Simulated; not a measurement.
Reaction (redistribution): `[CH3][AlH][Cl]` + `[CH3][Al-]1([CH3])[O]C=CC=[O+]1` → `[CH3][Al-]1([Cl])[O]C=CC=[O+]1` + `[CH3][AlH][CH3]`

Program: an electronic-structure code. Geometries: PBE0-D4/def2-TZVP. ΔE: electronic, gas phase. CBS: MP2 limit from def2 TZ/QZ plus the TZ coupled-cluster correction, frozen cores. Functionals use def2-TZVPP.

Problem. Is it downhill or uphill in electronic energy at CCSD(T)/CBS, and by how much? (An estimate is asked.)

Solution. The program gave: Downhill: ΔE = -0.05 eV.

Problem. What do these levels give: BLYP-D4, B97M-V, r2SCANh-D4, ωB97M-V, revPBE, BLYP, r2SCAN0, LC-ωPBE, HF/def2-TZVPP, HF/def2-QZVPP, MP2/def2-QZVPP, SCS-MP2/def2-QZVPP? (Estimate.)

Solution. The program gave: BLYP-D4 -0.03, B97M-V -0.06, r2SCANh-D4 -0.05, ωB97M-V -0.05, revPBE -0.02, BLYP -0.02, r2SCAN0 -0.06, LC-ωPBE -0.06, HF/def2-TZVPP -0.08, HF/def2-QZVPP -0.09, MP2/def2-QZVPP -0.05, SCS-MP2/def2-QZVPP -0.05 eV.

Largest T1 diagnostic among the species: 0.016.

Leaving LDA and LC-ωPBE aside and taking each functional with its dispersion term where it has one, the values, not all of them listed here, spread over 0.04 eV, from BHLYP-D4 to PBE-D4. From BLYP to BHLYP (50 % exact exchange), in def2-TZVPP and without D4, ΔE moves by −0.04 eV. In def2-TZVPP, CCSD(T) changes the Hartree–Fock value by +0.04 eV (the triples alone add +0.00 eV) and MP2 changes it by +0.04 eV.

Wall times of runs on species here (7 to 17 atoms): BLYP-D4/def2-TZVPP single point (4 runs), 1.8 to 2.9 s each on 2 to 4 threads, plus one NVIDIA H100 GPU for 2 of the runs; PBE0-D4/def2-TZVP vibrational analysis (3 runs), 58 s to 2 min each on 2 threads, plus one NVIDIA H100 GPU for one of the runs. The processor was AMD EPYC 7R13 (where recorded). Some hosts and some GPUs were shared with other jobs. The program was a development build.
